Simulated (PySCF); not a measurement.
$^{19}$F chemical shifts

Computed data (PySCF 2.14.0 with density-fitted response routines): coordinates at the GFN2-xTB level, σ from GIAO-PBE0/pcSseg-1. Non-relativistic, fast rotation and ring inversion assumed for equivalent nuclei, no solvent model, one computed conformer.

Shieldings were converted by a linear fit to measured shifts: $^{19}$F: δ = 146.13 − 0.903σ +14.6 on sp3 carbon (rms 6.0 ppm, 223 shifts, 7.0 ppm with the 5 outliers that the fit left out vs CFCl3, solution or neat liquid). A few per cent of atoms miss by over 2 rms, more outside the fitted compound classes.

Task: Give the $^{19}$F shifts of `O=C1C=C(C(F)(F)F)C(=O)O1`, `F[C@@H]1CC[C@H]1C1=CC=C[SiH2]1`, `F[C@@H]1CC[C@@H]1C1=CC=C[SiH2]1`.

Result: 
| compound | environment | δ (ppm) |
| --- | --- | --- |
| O=C1C=C(C(F)(F)F)C(=O)O1 | fluorine of a CF3 group (×3) | -64.2 |
| F[C@@H]1CC[C@H]1C1=CC=C[SiH2]1 | fluorine on an sp3 carbon | -159.6 |
| F[C@@H]1CC[C@@H]1C1=CC=C[SiH2]1 | fluorine on an sp3 carbon | -168.1 |

Task: Order these by $^{19}$F shift, lowest first.
A. CC#C[C@@H]1[SiH2][C@@H]2C[C@H]1[C@@H]2F
B. C#C[SiH2][C@@H](CF)C(Cl)Cl
C. O=C1C=C(C(F)(F)F)C(=O)O1
D. FC[Si@H]1C=CC=C1C1CC1

Result: D (-270.3 ppm, fluorine on an sp3 carbon), B (-233.1 ppm, fluorine on an sp3 carbon), A (-161.9 ppm, fluorine on an sp3 carbon), C (-64.2 ppm, fluorine of a CF3 group).

Run times: 7 timed runs behind this (PBE0/pcSseg-1 NMR shielding; inputs of 12 to 21 atoms) took 26 s to 2.2 min of wall time each (median 97 s), on one thread of various Arm Neoverse processors. The hosts were shared, so the times are rough.
